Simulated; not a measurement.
Valence configurations of Pa I (all share [Rn]). All-electron calculation, scalar-relativistic Kohn-Sham, LDA (Slater exchange, Perdew-Wang correlation), spin-polarised, spherical densities, point nucleus; open shells are filled with parallel spins first (spin-orbit coupling, left out, can overturn this in heavy ions). Program: a radial shooting solver on a logarithmic mesh with Libxc functionals. Energies are relative to 5f2 6d1 7s2; eigenvalues in eV for spin up.

valence,E (eV),moment (Bohr magnetons),e(5f),e(6d),e(7p),e(7s)
5f2 6d1 7s2,0.000,3,-2.905,-2.782,-,-4.518
5f2.5 6d0.5 7s2,0.123,3,-1.708,-2.391,-,-4.293
5f2.5 6d1 7s1.5,0.797,4,-1.370,-2.284,-,-4.278
5f1 6d2 7s2,1.084,3,-5.607,-3.613,-,-4.944
5f1.5 6d1 7s2 7p0.5,1.298,3,-5.405,-4.013,-1.849,-5.363
5f3 6d1 7s1,2.000,5,-0.263,-1.951,-,-4.120
5f2.5 7s1.5 7p1,2.105,4,-3.407,-,-2.080,-5.406
5f2 6d1 7s1 7p1,2.404,5,-4.148,-3.920,-2.117,-5.544
5f1 6d1 7s2 7p1,3.644,3,-8.069,-5.289,-2.322,-6.188
5f2.5 7s0.5 7p2,5.045,5,-4.556,-,-2.652,-6.187

NIST lists [Rn] 5f2 6d1 7s2 as the ground configuration; this level of theory agrees among the configurations tried. The energies are those of spherical high-spin densities, not of single terms.

Timing: 10 timed runs behind this needed 0.27 to 0.44 s of wall time each (median 0.28 s), on one thread (processor not recorded).
